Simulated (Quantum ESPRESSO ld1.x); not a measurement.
All-electron atom: U LXXIX in [Ne] 3s2 3p2 (the NIST ground configuration). Method: scalar-relativistic Kohn-Sham, LDA (Slater exchange, Perdew-Zunger correlation), spin-polarised, spherical densities, point nucleus; open shells are filled with parallel spins first; computed with ld1.x of Quantum ESPRESSO 7.5.

Unscreened Slater integrals over Kohn-Sham orbitals (cm^-1). They are taken over the spin-up orbitals.

| integral | value |
|---|---|
| F0(3p,3p) | 1419200 |
| F2(3p,3p) | 704420 |
| F0(3p,3s) | 1421700 |
| G1(3p,3s) | 922700 |
| F0(3p,2p) | 1879000 |
| F2(3p,2p) | 491940 |
| G0(3p,2p) | 199970 |
| G2(3p,2p) | 221760 |
| F0(3p,2s) | 1842500 |
| G1(3p,2s) | 159380 |
| F0(3s,3s) | 1427900 |
| F0(3s,2p) | 1860800 |
| G1(3s,2p) | 200920 |
| F0(3s,2s) | 1839600 |
| G0(3s,2s) | 163890 |
| F0(2p,2p) | 3797900 |
| F2(2p,2p) | 1785200 |
| F0(2p,2s) | 3615100 |
| G1(2p,2s) | 2104900 |
| F0(2s,2s) | 3508500 |

Derived for the open shells (J is the average intra-shell exchange parameter used in DFT+U). 3p: J = F2/5 = 140900 cm^-1.

The calculation behind this took 0.58 s (wall time) on one thread (processor not recorded).
